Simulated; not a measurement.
The structure below was handed to an optimiser as a first guess. H6S2Si2 (intended: SMILES [SiH3]SS[SiH3]), force-field geometry of the drawing.

```xyz
10

Si     1.9646    -0.2830    -0.1385
S      0.5151     0.3942    -1.5729
S     -0.4649     1.6304    -0.1425
Si    -1.9679     0.1470     0.2538
H      2.7158     0.8691     0.3817
H      2.8942    -1.2183    -0.7888
H      1.2850    -0.9660     0.9722
H     -2.6980    -0.1555    -0.9863
H     -2.9080     0.6619     1.2603
H     -1.3358    -1.0797     0.7611
```
Charge 0, spin multiplicity 1.

### Question
Describe the outcome of relaxing it with PBE0/def2-TZVP, restricted.

### Answer
After 9 energy evaluations the energy has fallen by 5.11 kJ/mol and the intended bonds are there. The end point (C2): minimum.

Final geometry:
```xyz
10

Si     2.0452    -0.2816    -0.1240
S      0.5688     0.4143    -1.5141
S     -0.5193     1.5774    -0.1733
Si    -2.0488     0.1353     0.2480
H      2.7941     0.8654     0.4436
H      2.9522    -1.1543    -0.9142
H      1.4021    -1.0532     0.9676
H     -2.7779    -0.2148    -0.9947
H     -2.9610     0.7977     1.2164
H     -1.4552    -1.0861     0.8450
```

Bonds are judged by distance (1.2 times the sum of covalent radii, 1.32 for bridging hydrogen, 1.5 where pieces are held stiffly; atoms across a flat four-ring of two O, N, S or halogen bridges, and doubly bridged s-block atoms, are not joined).
